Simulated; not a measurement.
Ts I, 117 electrons, occupied as [Rn] 5f14 6d10 7s1 7p6 (a chosen configuration; the ground configuration is not known).

All-electron calculation, Dirac Kohn-Sham, PBE, spin-unpolarised, spherical densities, point nucleus. Program: a radial shooting solver on a logarithmic mesh with Libxc functionals.

Energy parts (eV):
total: -1465043.63
kinetic: 2315211.06
electron-nucleus: -4268895.54
Hartree: 509801.58
exchange-correlation: -21160.74

Orbitals (lengths in bohr, moments of r in powers of bohr; r(max) is where P^2 peaks; r(90%) holds 90 % of the orbital's charge):
| orbital | occ. | eigenvalue (eV) | r(90%) | r(max) |
|---|---|---|---|---|
| 1s1/2 | 2 | -219136.9 | 0.0171 | 0.004490 |
| 2s1/2 | 2 | -45619.88 | 0.0593 | 0.03120 |
| 2p1/2 | 2 | -44172.44 | 0.0497 | 0.01965 |
| 2p3/2 | 4 | -29989.32 | 0.0692 | 0.03281 |
| 3s1/2 | 2 | -12346.46 | 0.146 | 0.09106 |
| 3p1/2 | 2 | -11724.18 | 0.139 | 0.08270 |
| 3p3/2 | 4 | -8261.375 | 0.174 | 0.1080 |
| 3d3/2 | 4 | -7440.763 | 0.154 | 0.08130 |
| 3d5/2 | 6 | -6893.693 | 0.162 | 0.08723 |
| 4s1/2 | 2 | -3617.186 | 0.301 | 0.2026 |
| 4p1/2 | 2 | -3325.968 | 0.299 | 0.1974 |
| 4p3/2 | 4 | -2324.184 | 0.364 | 0.2433 |
| 4d3/2 | 4 | -1920.755 | 0.359 | 0.2293 |
| 4d5/2 | 6 | -1769.916 | 0.375 | 0.2405 |
| 4f5/2 | 6 | -1242.488 | 0.355 | 0.1953 |
| 4f7/2 | 8 | -1197.470 | 0.362 | 0.2000 |
| 5s1/2 | 2 | -991.6564 | 0.580 | 0.4018 |
| 5p1/2 | 2 | -862.1616 | 0.593 | 0.4054 |
| 5p3/2 | 4 | -565.9411 | 0.717 | 0.4898 |
| 5d3/2 | 4 | -392.0977 | 0.763 | 0.5025 |
| 5d5/2 | 6 | -352.2586 | 0.798 | 0.5248 |
| 5f5/2 | 6 | -144.1419 | 0.924 | 0.5518 |
| 5f7/2 | 8 | -135.0147 | 0.946 | 0.5634 |
| 6s1/2 | 2 | -208.9417 | 1.15 | 0.7807 |
| 6p1/2 | 2 | -160.0763 | 1.22 | 0.8152 |
| 6p3/2 | 4 | -90.7439 | 1.53 | 1.003 |
| 6d3/2 | 4 | -35.7479 | 1.90 | 1.148 |
| 6d5/2 | 6 | -29.4533 | 2.03 | 1.212 |
| 7s1/2 | 1 | -25.9151 | 2.64 | 1.662 |
| 7p1/2 | 2 | -13.6689 | 3.16 | 1.872 |
| 7p3/2 | 4 | -5.3624 | 4.55 | 2.531 |

The highest occupied level is 7p3/2 at -5.362 eV. The density falls to 0.001 e/bohr^3 at r = 4.94 bohr.

Run time: the run behind this took 0.28 s on one thread (processor not recorded).
